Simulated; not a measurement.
Reaction (ligand exchange at the Si–S bond): `CO[SiH](F)S[SiH2]Cl` + `C[SeH]` → `CO[SiH](F)[Se]C` + `S[SiH2]Cl`

Calculated with an electronic-structure code (gas phase, PBE0-D4/def2-TZVP geometries, no zero-point term in ΔE). CBS: MP2 limit from def2 TZ/QZ plus the TZ coupled-cluster correction, frozen cores. Functionals use def2-TZVPP. B3LYP here is the variant with VWN-RPA as its local correlation; programs differ in this. For Se outer-core shells are correlated without core-valence functions, which leaves a few kJ/mol of doubt a bond. Scalar relativity is left out up to krypton. One conformer a species, not always the lowest.

`CO[SiH](F)S[SiH2]Cl`:

Z-matrix (Å, degrees):
```
C
O 1 1.414
H 1 1.093 2 111.0
H 1 1.090 2 107.8 3 119.3
H 1 1.094 2 111.1 3 -121.6
Si 2 1.614 1 127.7 3 64.5
S 6 2.132 2 109.0 1 49.5
F 6 1.594 2 110.6 1 -69.1
H 6 1.470 2 108.5 1 173.0
Si 7 2.125 6 97.6 2 165.8
Cl 10 2.051 7 111.7 6 -88.2
H 10 1.479 7 110.4 6 31.1
H 10 1.477 7 107.2 6 153.7
```

`C[SeH]`:

Cartesian coordinates in Å:
```
C -0.539 0.070 -0.048
Se 1.216 -0.569 -0.604
H -0.826 -0.377 0.901
H -1.234 -0.251 -0.822
H -0.548 1.156 0.016
H 1.933 -0.030 0.558
```

`CO[SiH](F)[Se]C`:

```xyz
13

C     0.553   -1.894    1.656
O     1.194   -1.448    0.480
Si    0.582   -0.410   -0.605
F     1.676   -0.306   -1.753
Se    0.177    1.575    0.378
C    -1.009    2.259   -1.025
H    -0.329   -2.497    1.420
H     1.261   -2.511    2.210
H     0.246   -1.054    2.286
H    -0.661   -0.896   -1.253
H    -0.422    2.619   -1.867
H    -1.701    1.482   -1.344
H    -1.567    3.082   -0.582
```

`S[SiH2]Cl`:

Cartesian coordinates in Å:
```
S 0.859 -1.448 0.268
Si 0.078 0.499 -0.039
Cl -1.518 0.923 1.182
H -0.203 -2.069 -0.274
H -0.398 0.671 -1.429
H 1.181 1.425 0.292
```

Q: Is it downhill or uphill in electronic energy at CCSD(T)/CBS, and by how much? (Best estimate.)

A: the program gave: Uphill: ΔE = +7.7 kJ/mol.

Q: What do these levels give: r2SCAN-D4, ωB97X-V, PBE, r2SCAN, PBE0, B3LYP, HF/def2-TZVPP, MP2/def2-TZVPP, SCS-MP2/def2-TZVPP, CCSD(T)/def2-TZVPP, SCS-MP2/def2-QZVPP, MP2/CBS(def2)? (An estimate is asked.)

A: Computed: r2SCAN-D4 9.7, ωB97X-V 10.7, PBE 6.0, r2SCAN 9.0, PBE0 7.2, B3LYP 6.3, HF/def2-TZVPP 8.7, MP2/def2-TZVPP 9.6, SCS-MP2/def2-TZVPP 9.5, CCSD(T)/def2-TZVPP 9.2, SCS-MP2/def2-QZVPP 9.0, MP2/CBS(def2) 8.1 kJ/mol.

Largest T1 diagnostic among the species: 0.011.

The D4 term adds +3.5 kJ/mol with B3LYP and +2.1 kJ/mol with PBE0; it sums over pairs of atoms, weighted by their polarisabilities, and B3LYP, whose exchange is more repulsive, gets the larger term.

Wall-clock times of runs on species here (6 to 13 atoms): PBE0-D4/def2-TZVPP single point (4 runs), 1.5 to 8.5 s each on 2 threads, plus one NVIDIA H100 GPU for 2 of the runs; r2SCAN-D4/def2-TZVPP single point (4 runs), 2.7 to 7.5 s each on 2 threads, plus one NVIDIA H100 GPU for 2 of the runs; wB97X-V/def2-TZVPP single point (4 runs), 3.9 to 6 s each on 2 threads, plus one NVIDIA H100 GPU for 2 of the runs; CCSD(T)/def2-TZVPP single point (4 runs), 12 to 34 s each on 2 threads, plus one NVIDIA H100 GPU for 2 of the runs; PBE0-D4/def2-TZVP vibrational analysis (2 runs), 43 to 44 s each on 2 threads; PBE0-D4/def2-TZVP relaxation (4 runs), 9.5 s to 2.8 min each on 2 threads, plus one NVIDIA H100 GPU for 2 of the runs. The processor was AMD EPYC 7R13 (where recorded). Some hosts and some GPUs were shared, and the program was a development build.
